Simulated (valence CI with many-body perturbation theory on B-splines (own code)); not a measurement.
## Level structure of Fr72+

Method: configuration interaction combined with many-body perturbation theory (CI+MBPT): five valence electrons over a frozen Dirac-Fock core [Ne], radial functions for each j: 11 s, 11 p, 10 d, 8 f, 5 g, 2 h, with the one-electron correlation potential Σ1 (screened to all orders), the two-electron term Σ2, the three-electron term Σ3, Breit, model QED; selected single and double excitations, second order for the rest, scaled by the run's own slope (own B-spline code, finite nucleus).

The last digits are not significant, and no measured levels were compared; by estimate large intervals hold to a few tenths of a per cent, small ones and those within an open d or f shell to about a per cent. Among the levels kept, up to 3300 cm⁻¹ of a level comes from second order outside the variational space, and about a tenth of that is noise between levels of different J, which matters for small intervals.

Levels 91 to 135 of 172, with energies above the lowest level, (3s^2 3p1/2^2 3p3/2) J=3/2. "Leading %" is the weight of the configuration and term that name the level; weights of strongly mixed levels are sums over their largest components and can fall short. In the jj column 3d3/2^4 stands for four electrons in 3d with j = 3/2. Lifetimes count E1, E2, E3, M1 and M2 decay at the calculated energies, and are blank where another channel may lead or the interval is too uncertain; long ones can be off by a factor of two.

| No. | Configuration | Term | J | E (eV) | Leading % | g | Lifetime | Leading jj |
| --- | --- | --- | --- | --- | --- | --- | --- | --- |
| 91 | 3p5 | 2P° | 3/2 | 2053.9 | 50 | 1.286 | 122 fs | 3p1/2^2 3p3/2^3 (50 %) |
| 92 | 3s 3p3 3d | 2G° | 9/2 | 2059.7 | 47 | 1.141 | 344 fs | 3s 3p1/2 3p3/2^2 3d3/2 (98 %) |
| 93 | 3s2 3p2 3d | 2D | 5/2 | 2059.8 | 51 | 1.187 | 577 fs | 3s^2 3p3/2^2 3d5/2 (96 %) |
| 94 | 3s 3p3 3d | 4F° | 3/2 | 2069.6 | 43 | 0.803 | 131 fs | 3s 3p1/2 3p3/2^2 3d3/2 (88 %) |
| 95 | 3s 3p3 3d | 2F° | 7/2 | 2079.6 | 28 | 1.198 | 119 fs | 3s 3p1/2 3p3/2^2 3d3/2 (86 %) |
| 96 | 3s 3p3 3d | 4D° | 5/2 | 2081.2 | 25 | 1.295 | 93.3 fs | 3s 3p1/2 3p3/2^2 3d3/2 (94 %) |
| 97 | 3s 3p3 3d | 4D° | 1/2 | 2083.7 | 50 | 0.537 | 119 fs | 3s 3p1/2 3p3/2^2 3d3/2 (82 %) |
| 98 | 3s 3p3 3d | 4P° | 3/2 | 2093.6 | 25 | 1.323 | 65.9 fs | 3s 3p1/2 3p3/2^2 3d3/2 (88 %) |
| 99 | 3s 3p3 3d | 4F° | 3/2 | 2098.0 | 24 | 0.980 | 67.6 fs | 3s 3p1/2 3p3/2^2 3d3/2 (92 %) |
| 100 | 3s 3p3 3d | 2F° | 5/2 | 2099.6 | 28 | 1.038 | 82.5 fs | 3s 3p1/2 3p3/2^2 3d3/2 (98 %) |
| 101 | 3s 3p3 3d | 2G° | 7/2 | 2099.6 | 59 | 1.029 | 68.7 fs | 3s 3p1/2 3p3/2^2 3d3/2 (95 %) |
| 102 | 3s 3p3 3d | 2F° | 5/2 | 2104.3 | 33 | 1.008 | 69.9 fs | 3s 3p1/2 3p3/2^2 3d3/2 (94 %) |
| 103 | 3s 3p3 3d | 2F° | 5/2 | 2125.2 | 14 | 1.013 | 59.3 fs | 3s 3p1/2 3p3/2^2 3d3/2 (72 %) |
| 104 | 3s 3p3 3d | 2P° | 3/2 | 2127.1 | 17 | 1.222 | 70.3 fs | 3s 3p1/2 3p3/2^2 3d3/2 (80 %) |
| 105 | 3s 3p3 3d | 4D° | 1/2 | 2129.9 | 46 | 0.500 | 51.3 fs | 3s 3p1/2 3p3/2^2 3d3/2 (95 %) |
| 106 | 3p5 | 2P° | 3/2 | 2133.9 | 14 | 1.051 | 44.5 fs | 3s 3p1/2 3p3/2^2 3d3/2 (48 %) |
| 107 | 3s 3p3 3d | 2P° | 1/2 | 2136.1 | 25 | 1.127 | 42.3 fs | 3s 3p1/2 3p3/2^2 3d3/2 (82 %) |
| 108 | 3s2 3p 3d2 | 2G° | 7/2 | 2172.4 | 31 | 1.023 | 45.8 fs | 3s^2 3p3/2 3d3/2^2 (85 %) |
| 109 | 3s2 3p 3d2 | 4F° | 5/2 | 2182.4 | 21 | 1.001 | 33.9 fs | 3s^2 3p3/2 3d3/2^2 (63 %) |
| 110 | 3s2 3p 3d2 | 4D° | 1/2 | 2183.7 | 45 | 0.403 | 34.7 fs | 3s^2 3p3/2 3d3/2^2 (64 %) |
| 111 | 3s2 3p 3d2 | 4D° | 3/2 | 2188.6 | 18 | 0.990 | 31.9 fs | 3s^2 3p3/2 3d3/2^2 (56 %) |
| 112 | 3s 3p3 3d | 6D° | 9/2 | 2191.9 | 46 | 1.356 | 494 fs | 3s 3p1/2 3p3/2^2 3d5/2 (97 %) |
| 113 | 3s 3p3 3d | 4D° | 7/2 | 2197.0 | 46 | 1.366 | 388 fs | 3s 3p1/2 3p3/2^2 3d5/2 (96 %) |
| 114 | 3s2 3p 3d2 | 2P° | 3/2 | 2210.1 | 24 | 1.317 | 32.3 fs | 3s^2 3p3/2 3d3/2^2 (71 %) |
| 115 | 3s 3p3 3d | 4G° | 11/2 | 2221.6 | 97 | 1.252 | 616 fs | 3s 3p1/2 3p3/2^2 3d5/2 (97 %) |
| 116 | 3s 3p3 3d | 4F° | 9/2 | 2223.3 | 60 | 1.244 | 488 fs | 3s 3p1/2 3p3/2^2 3d5/2 (96 %) |
| 117 | 3s 3p3 3d | 4D° | 1/2 | 2224.6 | 38 | 0.963 | 296 fs | 3s 3p1/2 3p3/2^2 3d5/2 (90 %) |
| 118 | 3s 3p3 3d | 4D° | 5/2 | 2239.8 | 38 | 1.327 | 293 fs | 3s 3p1/2 3p3/2^2 3d5/2 (94 %) |
| 119 | 3s 3p3 3d | 4D° | 3/2 | 2247.5 | 34 | 1.196 | 228 fs | 3s 3p1/2 3p3/2^2 3d5/2 (96 %) |
| 120 | 3s 3p3 3d | 2S° | 1/2 | 2247.7 | 44 | 1.497 | 239 fs | 3s 3p1/2 3p3/2^2 3d5/2 (92 %) |
| 121 | 3s 3p3 3d | 2F° | 7/2 | 2250.0 | 50 | 1.123 | 289 fs | 3s 3p1/2 3p3/2^2 3d5/2 (87 %) |
| 122 | 3s 3p3 3d | 4D° | 5/2 | 2251.2 | 30 | 1.310 | 213 fs | 3s 3p1/2 3p3/2^2 3d5/2 (86 %) |
| 123 | 3s 3p3 3d | 2P° | 3/2 | 2260.5 | 45 | 1.378 | 204 fs | 3s 3p1/2 3p3/2^2 3d5/2 (83 %) |
| 124 | 3s 3p3 3d | 4D° | 7/2 | 2261.9 | 22 | 1.221 | 154 fs | 3s 3p1/2 3p3/2^2 3d5/2 (80 %) |
| 125 | 3s 3p3 3d | 2G° | 9/2 | 2262.6 | 50 | 1.128 | 179 fs | 3s 3p1/2 3p3/2^2 3d5/2 (69 %) |
| 126 | 3s 3p3 3d | 4D° | 5/2 | 2266.1 | 29 | 1.189 | 152 fs | 3s 3p1/2 3p3/2^2 3d5/2 (82 %) |
| 127 | 3s 3p3 3d | 2D° | 5/2 | 2275.9 | 36 | 1.181 | 274 fs | 3s 3p1/2 3p3/2^2 3d5/2 (91 %) |
| 128 | 3s 3p3 3d | 4D° | 7/2 | 2279.0 | 36 | 1.224 | 79.1 fs | 3s 3p1/2 3p3/2^2 3d5/2 (97 %) |
| 129 | 3s 3p3 3d | 2F° | 7/2 | 2282.9 | 42 | 1.191 | 158 fs | 3s 3p1/2 3p3/2^2 3d5/2 (83 %) |
| 130 | 3s 3p3 3d | 2P° | 3/2 | 2283.0 | 24 | 1.073 | 214 fs | 3s 3p1/2 3p3/2^2 3d5/2 (82 %) |
| 131 | 3s 3p3 3d | 2D° | 5/2 | 2286.4 | 35 | 1.120 | 162 fs | 3s 3p1/2 3p3/2^2 3d5/2 (88 %) |
| 132 | 3s 3p2 3d2 | 6F | 3/2 | 2290.3 | 13 | 0.959 | 729 fs | 3s 3p1/2 3p3/2 3d3/2^2 (64 %) |
| 133 | 3s 3p3 3d | 2S° | 1/2 | 2292.3 | 25 | 1.199 | 171 fs | 3s 3p1/2 3p3/2^2 3d5/2 (73 %) |
| 134 | 3s 3p3 3d | 2D° | 3/2 | 2299.5 | 38 | 1.088 | 88.4 fs | 3s 3p1/2 3p3/2^2 3d5/2 (87 %) |
| 135 | 3s 3p2 3d2 | 6F | 1/2 | 2304.3 | 45 | 0.108 | 499 fs | 3s 3p1/2 3p3/2 3d3/2^2 (86 %) |

Run time: the run behind this took 2.7 min of wall time on one thread of Arm Neoverse V1. The host was shared with other jobs, which can slow a run.
